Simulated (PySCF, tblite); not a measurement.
Isomers of C7H13FSSi, one GFN2-xTB conformer each. Single-point energies are computed at PBE0/pcSseg-1 (PySCF, gas phase, no added dispersion term), electronic only.

Problem. Rank them by PBE0/pcSseg-1 energy, lowest first (kcal/mol).
A. `[CH2:1]=[CH:2][CH2:3][C@@:4]1([F:5])[CH2:6][S:7][SiH2:8][C@H:9]1[CH3:10]` with C1–C2–C3–C4 126°, C2–C3–C4–F5 65°, C3–C4–C6–S7 171°, C4–C6–S7–Si8 -12°, C6–S7–Si8–C9 -14°, S7–Si8–C9–C10 -87°
B. `[CH3:1][C@@H:2]1[C@@H:3]([F:4])[C@:5]12[CH2:6][CH2:7][SiH2:8][CH2:9][S:10]2` with C1–C2–C3–F4 136°, C2–C3–C5–C6 113°, C3–C5–C6–C7 71°, C5–C6–C7–Si8 59°
C. `[CH2:1]=[C:2]([CH3:3])[C@@:4]([CH3:5])([SiH3:6])[C:7](=[S:8])[CH2:9][F:10]` with C1–C2–C4–C5 80°, C2–C4–C7–S8 137°, C4–C7–C9–F10 -9°
D. `[CH3:1][CH:2]([CH3:3])[C@@H:4]1[CH2:5][Si@H:6]([F:7])[CH2:8][C:9]1=[S:10]` with C1–C2–C4–C5 67°, C2–C4–C5–Si6 -133°, C4–C5–Si6–F7 134°, C5–Si6–C8–C9 -29°, Si6–C8–C9–S10 -148°

Solution. D (0.0), A (31.7), B (51.1), C (76.5).

As drawn, the lowest has an Si–F bond, which the highest lacks; the highest has a C=C bond outside aromatic rings, which the lowest lacks. GFN2-xTB itself gives, in the same order: 0.0, 27.7, 47.0, 58.6. Both levels put the same isomer lowest; measured from each level's own lowest isomer, the values differ by up to 17.9 kcal/mol (C=C(C)[C@@](C)([SiH3])C(=S)CF: 58.6 against 76.5).

Problem. Which frontier levels, dipoles and rotational constants go with these structures?

Solution. 
```csv
SMILES,"HOMO (eV, PBE0/pcSseg-1)",LUMO (eV),dipole (D),"A, B, C (MHz)"
CC(C)[C@@H]1C[Si@H](F)CC1=S,-6.28,-2.09,1.94,"1135, 779.4, 552.3"
C=CC[C@@]1(F)CS[SiH2][C@H]1C,-6.72,0.09,2.80,"1781, 671.5, 610.8"
C[C@@H]1[C@@H](F)[C@]12CC[SiH2]CS2,-6.24,0.55,2.33,"1509, 756.8, 662.0"
C=C(C)[C@@](C)([SiH3])C(=S)CF,-6.50,-2.19,1.74,"1153, 842.8, 785.0"
```

Problem. What happens when harmonic zero-point energies from GFN2-xTB frequencies are added?

Solution. 
```
                            SMILES  ZPE (kcal/mol)  electronic (kcal/mol)  with ZPE (kcal/mol)
       CC(C)[C@@H]1C[Si@H](F)CC1=S           115.3                    0.0                  0.0
      C=CC[C@@]1(F)CS[SiH2][C@H]1C           113.2                   31.7                 29.5
C[C@@H]1[C@@H](F)[C@]12CC[SiH2]CS2           113.1                   51.1                 49.0
     C=C(C)[C@@](C)([SiH3])C(=S)CF           109.8                   76.5                 71.0
```

The zero-point energies span 5.5 kcal/mol. The order is unchanged.

Wall time of the runs with 23 atoms in the input: PBE0/pcSseg-1 NMR shielding in PySCF (4 runs), 65 s to 3.4 min each. They ran on one thread of various Arm Neoverse and Intel Xeon processors. The hosts were shared with other jobs, which can slow a run.
